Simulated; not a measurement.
Values are calculated unless marked as measured or tabulated.
Species: neutral nickel. Configuration: [Ne] 3s2 3p5 3d9 4s2 (not the ground configuration).

Level of theory: scalar-relativistic Kohn-Sham, LDA (Slater exchange, Perdew-Zunger correlation), spin-polarised, spherical densities, point nucleus; open shells are filled with parallel spins first (a radial shooting solver on a logarithmic mesh with Libxc functionals).

Energy parts (eV):
part                      energy
total                 -41247.287
kinetic                41802.158
electron-nucleus      -99053.997
Hartree                17653.324
exchange-correlation   -1648.772

Orbitals (lengths in bohr, moments of r in powers of bohr):
| orbital | occ. | eigenvalue (eV) | <r^4> |
|---|---|---|---|
| 1s up | 1 | -8200.709 | 0.00004003 |
| 1s down | 1 | -8200.110 | 0.00004003 |
| 2s up | 1 | -982.1227 | 0.008792 |
| 2s down | 1 | -980.9788 | 0.008768 |
| 2p up | 3 | -846.8597 | 0.006578 |
| 2p down | 3 | -845.7175 | 0.006559 |
| 3s up | 1 | -112.7564 | 0.6493 |
| 3s down | 1 | -110.2022 | 0.6612 |
| 3p up | 3 | -73.4500 | 0.8917 |
| 3p down | 2 | -70.9898 | 0.9199 |
| 3d up | 5 | -10.8316 | 4.763 |
| 3d down | 4 | -8.8374 | 6.176 |
| 4s up | 1 | -6.0129 | 137.0 |
| 4s down | 1 | -5.8150 | 146.3 |
| 4p up | 0 | -1.3692 | 905.4 |
| 4p down | 0 | -1.3139 | 971.7 |
| 5s up | 0 | -0.0225 | 963000 |
| 5s down | 0 | -0.0179 | 1441000 |

The highest occupied level is 4s down at -5.815 eV. Summed over all electrons, <r^2> = 35.25 bohr^2, which gives a Langevin (diamagnetic) susceptibility term of -27.9 x 10^-6 cm^3/mol. The density falls to 0.001 e/bohr^3 at r = 4.28 bohr.

Timing: the calculation behind this took 0.25 s (wall time) on one thread (processor not recorded).
